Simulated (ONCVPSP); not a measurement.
Configuration tests for Be (ONCV)

* Element: Be
* Generator: ONCVPSP 4.0.1
* Type: optimised norm-conserving Vanderbilt (ONCV)
* Functional: PBE
* Relativity: scalar-relativistic
* Frozen core: [He]
* Valence charge: 2
* Reference configuration: 2s1 (charge +1)
* Partial waves: 2s: rc 2.15 bohr, ncon 3, nbas 8, qcut 3.4 1/bohr, 2 projectors, debl 2.7 Ha; p scattering state at 0.29 Ha: rc 1.85 bohr, ncon 3, nbas 8, qcut 4.7 1/bohr, local; d scattering state at 0.28 Ha: rc 1.85 bohr, ncon 4, nbas 9, qcut 5.9 1/bohr, 2 projectors, debl 1.9 Ha
* Local potential: the p channel
* Core correction: Teter function, fcfact 6, rcfact 1.2

In the p channel the program set the typed energies aside and used 0.050 Ha.

Energies are relative to the spin-unpolarised reference configuration 2s1; without spin polarisation the order of configurations can differ from experiment.

```csv
valence configuration,charge,ΔE all-electron (eV),error AE − PS (meV)
2s2,0,-9.551,+6.9
2s1.5,+0.5,-5.790,+3.1
2s1 2p1,0,-5.938,-58
2s0 2p1,+1,3.909,-78
```

Levels in the configuration 2s1.5:

```json
{"level": "2s", "all-electron (eV)": "-9.498", "pseudo (eV)": "-9.507"}
```

Cost: the ONCVPSP run behind this needed 2.1 s on one thread (processor not recorded).
